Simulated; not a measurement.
Results of a calculation; reference values are marked as such.
Question: Ionisation of the mendelevium ion Md+, [Rn] 5f13 7s1, to Md2+, [Rn] 5f13, under several functionals. Dirac Kohn-Sham, spin-unpolarised, spherical densities, finite nucleus; open shells fill j = l - 1/2 first; a radial shooting solver on a logarithmic mesh with Libxc functionals. The NIST Atomic Spectra Database gives 12.4 eV (semi-empirical). Rank these functionals by the error of their Delta-SCF ionisation energy: exchange-only PBE; OLYP; exchange-only B88; B86b exchange with PBE correlation; BLYP; RPBE; SOGGA; LDA (Slater exchange, Perdew-Wang correlation); PBEsol; revPBE.

Answer: From best to worst: exchange-only PBE 12.357 eV (-0.043); SOGGA 12.574 eV (+0.174); OLYP 12.583 eV (+0.183); revPBE 12.621 eV (+0.221); exchange-only B88 12.164 eV (-0.236); PBEsol 12.676 eV (+0.276); RPBE 12.683 eV (+0.283); B86b exchange with PBE correlation 12.765 eV (+0.365); BLYP 12.915 eV (+0.515); LDA (Slater exchange, Perdew-Wang correlation) 13.032 eV (+0.632). Spin polarisation and multiplet splitting are left out, so open shells lie too high by an amount that depends on their filling.

Beside tabulated values, note that spin-unpolarised runs miss the spin-polarisation part of the exchange energy of open shells.

Cost: 20 timed runs behind this took 0.18 to 0.19 s of wall time each (median 0.19 s), on one thread (processor not recorded).
